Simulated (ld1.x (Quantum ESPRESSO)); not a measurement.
**Building the RRKJ potential for tellurium (PBE, scalar-relativistic).**

```
Element                 : tellurium
Generator               : ld1.x (Quantum ESPRESSO) 7.5
Type                    : norm-conserving RRKJ (Kleinman–Bylander form)
Functional              : PBE
Relativity              : scalar-relativistic
Frozen core             : [Ar] 3d10
Valence charge          : 24
Reference configuration : 4s2 4p6 4d10 5s2 5p2.5 (charge +1.5)
Partial waves           : 4s (bound): rc 0.80 bohr; 4p (bound): rc 0.90 bohr; 4d (bound): rc 1.10 bohr
Local potential         : the d channel
Core correction         : Bessel-smoothed model core inside 0.40 bohr
```

Occupied shells without a wave of their own: 5p, 5s. They enter only through the test configuration that unscreens the potential, and ld1.x also counts them in the model core charge.

All-electron outer shells of the reference configuration (PBE, scalar-relativistic, ld1.x):

| shell | level (eV) | outermost node (bohr) | outermost maximum (bohr) |
| --- | --- | --- | --- |
| 3d | -574.22 | – | 0.24 |
| 4s | -178.48 | 0.38 | 0.70 |
| 4p | -128.49 | 0.38 | 0.74 |
| 4d | -55.69 | 0.36 | 0.81 |
| 5s | -27.98 | 0.91 | 1.77 |
| 5p | -17.90 | 0.99 | 2.06 |

**Question.** Does this generation succeed?

**Answer.** No. ld1.x (Quantum ESPRESSO) 7.5 stopped with "compute_chi: n is too large": the Bessel-function wave could not be built (negative determinant in compute_phi), and the routine for χ then failed on it.

Run time: the calculation behind this lasted 0.08 s of wall time on one thread (processor not recorded).
